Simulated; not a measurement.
C₂H₇AlO⁺, that is AlMe2(OH) with one electron fewer. The state is a doublet with charge 1. Geometry PBE-D4/def2-SVP, that of the neutral singlet; atoms count from 1.

```xyz
11

Al   -0.2839   -0.1405   -0.1941
C     1.3647    0.2992   -1.1663
H     2.2073    0.5624   -0.4940
H     1.1994    1.1647   -1.8445
H     1.6917   -0.5438   -1.8114
C    -0.5267    0.1112    1.7383
H    -0.6264   -0.8702    2.2513
H    -1.4589    0.6735    1.9588
H     0.3180    0.6501    2.2151
O    -1.5764   -0.7755   -1.0762
H    -2.3087   -1.1310   -1.5770
```

**Question.** Estimate the Mulliken populations from the PBE0/def2-TZVP orbitals of the program.

**Answer.** 
```csv
atom,charge (e),spin (α − β)
Al1,0.72,0.03
C2,-0.46,0.37
H3,0.21,0.00
H4,0.22,0.00
H5,0.22,0.00
C6,-0.46,0.37
H7,0.22,0.00
H8,0.22,0.00
H9,0.21,0.00
O10,-0.46,0.21
H11,0.37,-0.01
```
Mulliken values and Mayer orders depend strongly on the basis.

**Question.** Where does the spin sit?

**Answer.** Summed by element: Al 0.03, C 0.75, H 0.01, O 0.21, of 1 unpaired in all. Largest on single atoms: C2 0.37, C6 0.37, O10 0.21.

**Question.** And the Mayer bond orders between bonded heavy atoms (over 0.3)?

**Answer.** Al1–C2 0.84 (1.96 Å); Al1–C6 0.84 (1.96 Å); Al1–O10 1.24 (1.69 Å).
